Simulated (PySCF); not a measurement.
A side-by-side comparison of computed properties.

First species: CH7NP2Si.
Z-matrix (Å and degrees, GFN2-xTB geometry), rows numbered from 1:
```
C 
N   1  1.2513
Si  2  1.7326  1  128.95
P   3  2.2635  2  110.96  1   -11.62
P   3  2.2558  2  109.57  1   109.33
H   1  1.0956  2  124.16  3     1.93
H   1  1.0860  2  119.32  3  -178.32
H   3  1.4660  2  101.93  1  -136.29
H   4  1.3832  3   93.81  2   -81.30
H   4  1.3811  3   95.01  2  -174.43
H   5  1.3802  3   93.73  2    35.72
H   5  1.3849  3   95.11  2   -57.18
```

Second species: C6H4O.
InChI=1S/C6H4O/c1-2-5-3-4-6(5)7/h1,3H,4H2

Levels: PBE0/def2-SVPD for dipole moment, HOMO energy, LUMO energy, HOMO–LUMO gap, static isotropic polarisability and electronic spatial extent ⟨r²⟩ about the centre of nuclear charge; TDDFT PBE0/def2-SVPD for lowest singlet excitation; TDA PBE0/def2-SVPD for lowest triplet excitation (Tamm–Dancoff); GFN2-xTB for rotational constant A and rotational constant C. Geometries: GFN2-xTB. Each structure is a single optimised conformer of the isolated species, non-relativistic unless stated. Electronic properties by PySCF.

Dipoles, sizes and rotational constants follow the conformer. The torsions of the flexible species, by atom-mapped SMILES:
- `[CH2:1]=[N:2][SiH:3]([PH2:4])[PH2:5]`: C1–N2–Si3–P4 -12°, H–P4–Si3–N2 -81°, H–P4–Si3–N2 -174°, H–P5–Si3–N2 36°, H–P5–Si3–N2 -57°

Values for the first species:

* Dipole moment: 1.29 D
* HOMO energy: -6.98 eV
* LUMO energy: -1.12 eV
* HOMO–LUMO gap: 5.86 eV
* Lowest singlet excitation: 3.96 eV
* Lowest triplet excitation (Tamm–Dancoff): 3.36 eV
* Static isotropic polarisability: 102.2 au
* Electronic spatial extent ⟨r²⟩ about the centre of nuclear charge: 1005 bohr²
* Rotational constant A: 2.433 GHz
* Rotational constant C: 1.192 GHz

Task: Estimate the same properties for the second species, and the change in each.

Result: 
| property | first | second | second less first |
| --- | --- | --- | --- |
| dipole moment | 1.29 D | 3.40 D | +2.11 D |
| HOMO energy | -6.98 eV | -7.51 eV | -0.53 eV |
| LUMO energy | -1.12 eV | -2.02 eV | -0.90 eV |
| HOMO–LUMO gap | 5.86 eV | 5.49 eV | -0.37 eV |
| lowest singlet excitation | 3.96 eV | 3.77 eV | -0.19 eV |
| lowest triplet excitation (Tamm–Dancoff) | 3.36 eV | 3.08 eV | -0.28 eV |
| static isotropic polarisability | 102.2 au | 72.4 au | -29.8 au |
| electronic spatial extent ⟨r²⟩ about the centre of nuclear charge | 1005 bohr² | 726 bohr² | -279 bohr² |
| rotational constant A | 2.433 GHz | 5.389 GHz | +2.956 GHz |
| rotational constant C | 1.192 GHz | 1.575 GHz | +0.383 GHz |

On the first: The dipole matches unit charges of opposite sign 0.27 Å apart (1 e·Å = 4.8032 D). The vertical singlet–triplet gap S1 − T1 is 0.60 eV (TDDFT singlet less Tamm–Dancoff triplet; S1: HOMO→LUMO, weight 0.92; T1: HOMO→LUMO, weight 0.86).

On the second: The principal polarisabilities are 43.5, 67.9 and 105.9 au; their mean is the isotropic value. In atomic units the dipole is 1.34 e·bohr (1 au = 2.5417 D).

Timing: of two timed runs behind this (TDDFT PBE0/def2-SVPD; inputs of 11 to 12 atoms), the shorter took 16 s of wall time and the longer 17 s, on one thread of Arm Neoverse V2 or Intel Xeon Platinum 8488C. The hosts were shared, so the times are rough.
